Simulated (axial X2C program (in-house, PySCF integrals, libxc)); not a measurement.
## Photoelectron levels of AtS⁻ by EOM-IP-CCSD

Calculated with an in-house all-electron X2C program for linear molecules (integrals from PySCF): two-component X2C with atomic mean-field Coulomb and Gaunt terms, Gaussian nuclei, basis At dyall-acv3z, S dyall-av3z with contracted cores.

R = 2.429 Å (0.960 times 2.530 Å, the PBE0 minimum at charge -1 for the lowest determinant).

Vertical detachment energies of AtS⁻ to the states of AtS:

| Ω of AtS | vertical detachment energy (eV) | above lowest (cm⁻¹) | ionised spinor | one-hole weight |
| --- | --- | --- | --- | --- |
| 3/2 | 2.255 | 0 | 58% S pπ, 26% At pπ, 9% At dπ | 0.93 |
| 1/2 | 2.711 | 3681 | 77% S pπ, 8% At pπ, 8% At dπ | 0.92 |
| 3/2 | 4.669 | 19470 | 65% At pπ, 30% S pπ | 0.93 |
| 1/2 | 5.161 | 23438 | 33% At pπ, 29% S pσ, 22% At pσ | 0.93 |
| 1/2 | 7.478 | 42128 | 49% At pπ, 24% At pσ, 14% S pσ | 0.90 |

Task: Take the first Ω = 1/2 and Ω = 3/2 rows of π character: how far apart are they, and which lies lower?

Result: E(3/2) − E(1/2) = 0 − 3681 = -3681 cm⁻¹ at EOM-IP-CCSD: inverted, Ω = 3/2 lower. Splittings at this level can be off by ten to twenty per cent.

This point took 9.7 s on 1 thread of Arm Neoverse V1 (shared host).

Reference electrons by ω block (each with its −ω partner): 1/2: 30, 3/2: 15, 5/2: 5, 7/2: 1. 14 electrons of AtS⁻ correlated (inner shells frozen), 92 natural virtual spinors (a truncated set); levels can be off by some tenths of an eV. Roots sought by Ω: (1/2: 4, 3/2: 3, 5/2: 1); the list ends where they run out and leaves out roots under 60 % one-particle weight. The solver can skip a root, and states that need a further excitation, which the method places far too high, are missing though they may lie low or lowest. T1 of the reference 0.010 (Lee–Taylor). Number of frozen shells: At 5 s, 4 p, 3 d, 1 f; S 2 s, 1 p.
